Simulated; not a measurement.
## drum (HSn)5(YSn)O6(HCO2)6: computed trends

6 gas-phase species were relaxed and their properties computed with CAM-B3LYP-D3(BJ)/def2-SVP // PBE-D3(BJ)/def2-SVP. The level after // gave the geometry.

Orbital energies are measured against the vacuum level. The electron affinity is E(N) − E(N + 1) at the parent's geometry. In the def2 sets, heavy atoms carry core potentials.

A: drum (HSn)5(methylSn)O6(HCO2)6 (45 atoms, charge 0, multiplicity 1)
B: drum (HSn)5(isopropylSn)O6(HCO2)6 (51 atoms, charge 0, multiplicity 1)
C: drum (HSn)5(n-butylSn)O6(HCO2)6 (54 atoms, charge 0, multiplicity 1)
D: drum (HSn)5(tert-butylSn)O6(HCO2)6 (54 atoms, charge 0, multiplicity 1)
E: drum (HSn)5(allylSn)O6(HCO2)6 (49 atoms, charge 0, multiplicity 1)
F: drum (HSn)5(benzylSn)O6(HCO2)6 (55 atoms, charge 0, multiplicity 1)

```tsv
species	HOMO (eV)	LUMO (eV)	HOMO–LUMO gap (eV)	vertical electron affinity (Delta-SCF) (eV)
A	-9.35	-0.69	8.66	–
B	-8.82	-0.70	8.12	0.35
C	-9.05	-0.70	8.35	0.35
D	-8.65	-0.73	7.92	0.39
E	-8.28	-0.74	7.54	0.38
F	-7.74	-0.78	6.96	0.45
```

The HOMO runs from -9.35 eV (A) to -7.74 eV (F), a spread of 1.61 eV. The LUMO runs from -0.78 eV (F) to -0.69 eV (A), a spread of 0.09 eV. The HOMO–LUMO gap runs from 6.96 eV (F) to 8.66 eV (A), a spread of 1.70 eV. The vertical electron affinity (Delta-SCF) runs from 0.35 eV (C) to 0.45 eV (F), a spread of 0.10 eV.

PBE-D3(BJ)/def2-SVP minus the first level at the same geometries, species by species (eV):

| species | HOMO–LUMO gap |
|---|---|
| A | -4.51 |
| B | -4.28 |
| C | -4.36 |
| D | -4.21 |
| E | -4.08 |
| F | -3.85 |

The mean shift of the HOMO–LUMO gap is -4.22 eV.

Limits: lone species in the gas phase, one start for each with no search for lower structures at the DFT level, no frequency check at the DFT level, no zero-point, thermal or spin–orbit terms unless named. Members left out of the table because their bonds changed, their electronic state was unstable or doubtful, or their runs didn't finish: 2.

Codes: unnamed code.
